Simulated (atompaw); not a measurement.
## Plane-wave convergence, PAW (atompaw) potential for copper

| Quantity | Value |
| --- | --- |
| Element | copper (Cu) |
| Generator | atompaw 4.2.0.5 |
| Type | PAW |
| Functional | PBE |
| Relativity | scalar-relativistic |
| Frozen core | [Ar] |
| Valence charge | 11 |
| Reference configuration | 3d10 4s1 4p0 |
| Partial waves | 4s (bound): rc 1.80 bohr; 4s channel at 2.9 Ry: rc 2.20 bohr; 4p (bound, empty): rc 2.20 bohr; 4p channel at 3.25 Ry: rc 2.20 bohr; 3d (bound): rc 1.10 bohr; 3d channel at 1.6 Ry: rc 1.10 bohr |
| Local potential | bessel scheme, radius 2.05 bohr |
| Core correction | smooth core density matched at 2.15 bohr |
| Augmentation charge | besselshape compensation charge, radius 1.90 bohr; PAW radius 2.20 bohr; waves and projectors: custom polynom gramschmidtortho |

The pseudo-atom Hamiltonian at the reference potential is diagonalised in spherical Bessel functions j_l(qr) that vanish at 20 bohr, with q² up to the cutoff. All-electron valence levels (Ry): 4s -0.3388, 4p -0.0512, 3d -0.3703.

**Question.** How do the lowest levels (Ry) of each channel move with the cutoff, and are there ghosts?

**Answer.**

```tsv
cutoff (Ry)	s #1	p #1	p #2	d #1	f #1	Σ f·Δε (mRy)
8	-0.3322	-0.0506	0.0555	0.0628	0.1119	4338.1
18	-0.3387	-0.0511	0.0553	0.0626	0.1119	4329.3
30	-0.3388	-0.0511	0.0553	0.0617	0.1119	4320.9
50	-0.3388	-0.0511	0.0553	-0.2642	0.1119	1061.2
70	-0.3388	-0.0511	0.0553	-0.3629	0.1119	74.4
110	-0.3388	-0.0511	0.0553	-0.3681	0.1119	22.3
160	-0.3388	-0.0511	0.0553	-0.3701	0.1119	2.1
260	-0.3388	-0.0511	0.0553	-0.3703	0.1119	0.3
400	-0.3388	-0.0511	0.0553	-0.3704	0.1119	0.0
```

Result: no extra level below or beside the all-electron valence levels (s, p, d, f tested); 10 mRy is reached at 140 Ry and 1 mRy at 200 Ry.

The atompaw run behind this needed 4.8 s of wall time on one thread (processor not recorded).
